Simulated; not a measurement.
Sg I, configuration [Rn] 5f14 6d3 7s2 7d1 (not the ground configuration).

Method: scalar-relativistic Kohn-Sham, PBE, spin-unpolarised, spherical densities, finite nucleus; Fermi nuclear charge, rms radius 5.97 fm (estimated from 0.836 A^(1/3) + 0.57 fm); computed with a radial shooting solver on a logarithmic mesh with Libxc functionals.

Energy parts (hartree):
| part | energy |
|---|---|
| total | -40454.1733 |
| kinetic | 51249.1673 |
| electron-nucleus | -105739.7370 |
| Hartree | 14650.3191 |
| exchange-correlation | -613.9227 |

Orbitals (lengths in bohr, moments of r in powers of bohr; r(90%) holds 90 % of the orbital's charge):
orbital  occ.  eigenvalue (hartree)   <1/r>      <r^2>  r(90%)
1s          2             -6089.618   163.2  0.0001702  0.0205
2s          2             -1207.254   38.56   0.002493  0.0718
2p          6             -941.1034   29.09   0.002455  0.0734
3s          2             -318.4176   13.93    0.01609   0.174
3p          6             -246.7469   11.35    0.01853   0.189
3d         10             -197.9369   10.31    0.01569   0.179
4s          2             -88.00102   6.108    0.07227   0.362
4p          6             -64.74489   5.115    0.08872   0.403
4d         10             -46.14294   4.597    0.09568   0.425
4f         14             -28.08228   4.250    0.08818   0.421
5s          2             -21.50241   2.864     0.2862   0.712
5p          6             -13.90542   2.389     0.3767   0.821
5d         10              -7.33617   2.023     0.4964   0.957
5f         14              -1.32529   1.522     0.8801    1.33
6s          2              -3.56036   1.245      1.301    1.53
6p          6              -1.70976  0.9525      2.094    1.96
6d          3              -0.32954  0.5927      5.475    3.32
7s          2              -0.41642  0.4495      8.809    4.05
7d          1              -0.02653  0.1117      128.1    15.6

The highest occupied level is 7d at -0.722 eV. The density falls to 0.001 e/bohr^3 at r = 4.51 bohr. Summed over all electrons, <r^2> = 200.6 bohr^2, which gives a Langevin (diamagnetic) susceptibility term of -159 x 10^-6 cm^3/mol.

Cost: the calculation behind this took 0.25 s of wall time on one thread (processor not recorded).
